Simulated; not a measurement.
Ionisation ladder of barium, from Ba I to Ba XXII. Each ion is in the ground configuration listed by NIST, and IE = E(next ion) - E(this ion). All-electron calculation, scalar-relativistic Kohn-Sham, LDA (Slater exchange, VWN5 correlation), spin-polarised, spherical densities, finite nucleus; open shells are filled with parallel spins first (spin-orbit coupling, left out, can overturn this in heavy ions); Fermi nuclear charge, rms radius 4.8378 fm. Program: a radial shooting solver on a logarithmic mesh with Libxc functionals.

species       configuration  IE, Delta-SCF (eV)  -e(HOMO) (eV)     HOMO  IE, NIST (eV)       kind  error (eV)
Ba I               [Xe] 6s2               5.377          3.346       6s          5.212       exp.      +0.166
Ba II              [Xe] 6s1              10.324          8.066    6s up         10.004       exp.      +0.320
Ba III                 [Xe]              36.471         31.078       5p         35.844       exp.      +0.627
Ba IV     [Kr] 4d10 5s2 5p5              47.602         41.974  5p down           47.0  semi-emp.      +0.602
Ba V      [Kr] 4d10 5s2 5p4              59.105         53.323  5p down             58     theory      +1.105
Ba VI     [Kr] 4d10 5s2 5p3              74.020         67.757    5p up             71     theory      +3.020
Ba VII    [Kr] 4d10 5s2 5p2              86.799         80.388    5p up             86     theory      +0.799
Ba VIII   [Kr] 4d10 5s2 5p1              99.777         93.301    5p up            101     theory      -1.223
Ba IX         [Kr] 4d10 5s2              132.30         125.20       5s            131  semi-emp.        +1.8
Ba X          [Kr] 4d10 5s1              148.35         141.15    5s up          146.5  semi-emp.        +1.8
Ba XI             [Kr] 4d10              243.07         229.75       4d            241     theory        +2.1
Ba XII             [Kr] 4d9              270.32         256.67  4d down            267     theory        +3.2
Ba XIII            [Kr] 4d8              298.23         284.26  4d down            296     theory        +2.2
Ba XIV             [Kr] 4d7              326.75         312.49  4d down            325     theory        +1.7
Ba XV              [Kr] 4d6              355.81         341.30  4d down            354     theory        +1.8
Ba XVI             [Kr] 4d5              393.04         377.85    4d up            390     theory        +3.0
Ba XVII            [Kr] 4d4              424.05         408.57    4d up            422     theory        +2.0
Ba XVIII           [Kr] 4d3              455.63         439.88    4d up            455     theory        +0.6
Ba XIX             [Kr] 4d2              487.75         471.75    4d up            488     theory        -0.2
Ba XX              [Kr] 4d1              520.36         504.13    4d up            520     theory        +0.4
Ba XXI                 [Kr]              653.22         636.44       4p            646     theory        +7.2
Ba XXII   [Ar] 3d10 4s2 4p5              687.33         670.53  4p down            679     theory        +8.3

Reference values: NIST Atomic Spectra Database (exp. = measured, semi-emp. = semi-empirical, theory = theoretical value adopted there). Errors are taken from the NIST values before rounding. The ionisation energy per charge of the ion left behind rises most, in proportion, at Ba III ([Xe]), from 5.162 to 12.157 eV. Against the entries that are not theoretical the mean signed error is +2.0 % and the largest +3.2 %. Open shells are spherical and high-spin; term and fine-structure splittings are not resolved. Spin-orbit splitting is averaged out at the scalar-relativistic level.

Run times: 23 timed runs behind this needed 0.17 to 0.32 s of wall time each (median 0.25 s), on one thread (processor not recorded).
